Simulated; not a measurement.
Gas-phase electronic energies from the program, PBE0-D4/def2-TZVP geometries. CCSD(T)/CBS is the MP2 limit (def2-TZVPP, def2-QZVPP) plus CCSD(T) − MP2 in def2-TZVPP, frozen cores. DFT in def2-TZVPP. For As outer-core shells are correlated without core-valence functions, which leaves a few kJ/mol of doubt a bond. Scalar relativity is left out up to krypton. Each species was taken in one conformer, which may not be the lowest. Close contacts that the SMILES don't draw, and that count in the energies: H···Al 1.88 Å in `[SiH3][C]1([SiH3])[AlH][SiH2]1`; H···Al 1.90 Å in `[SiH3][CH]1[AlH][SiH2]1`.

Consider the ligand exchange at the Si–C bond: `[SiH3][C]1([SiH3])[AlH][SiH2]1` + `N[AsH2]` → `N[AsH][SiH3]` + `[SiH3][CH]1[AlH][SiH2]1`.

```tsv
level	ΔE (kJ/mol)
r2SCANh-D4	11.9
LC-ωPBE	11.9
```

(1) What does CCSD(T)/CBS give? (An estimate is asked.)

Largest T1 diagnostic among the species: 0.014.

Results:

(1) The program gave: +16.2 kJ/mol. The listed levels differ from it by -4.3, -4.3 kJ/mol.

From BLYP to BHLYP (50 % exact exchange), in def2-TZVPP and without D4, ΔE moves by +10.1 kJ/mol. Leaving LDA and LC-ωPBE aside and taking each functional with its dispersion term where it has one, the values, not all of them listed here, spread over 12.8 kJ/mol, from PBE-D4 to BHLYP-D4. LDA lies +4.7 kJ/mol from PBE without D4. At CCSD(T), def2-SVP lies +5.2 kJ/mol from the extrapolated value and def2-TZVPP +0.5 kJ/mol.

CCSD(T)/CBS has its own doubt, a few kJ/mol and more with outer-core shells, so smaller differences from it don't rank the levels.

Wall-clock times of runs on species here (6 to 14 atoms): PBE-D4/def2-TZVPP single point (4 runs), 1.4 to 5.5 s each; PBE0-D4/def2-TZVPP single point (4 runs), 1.3 to 6.5 s each; MP2/def2-QZVPP single point (4 runs), 11 to 48 s each; CCSD(T)/def2-TZVPP single point (4 runs), 14 s to 11 min each. They ran on 2 to 4 threads of various Arm Neoverse and Intel Xeon processors. The hosts were shared, so the times are rough. The program was a development build.
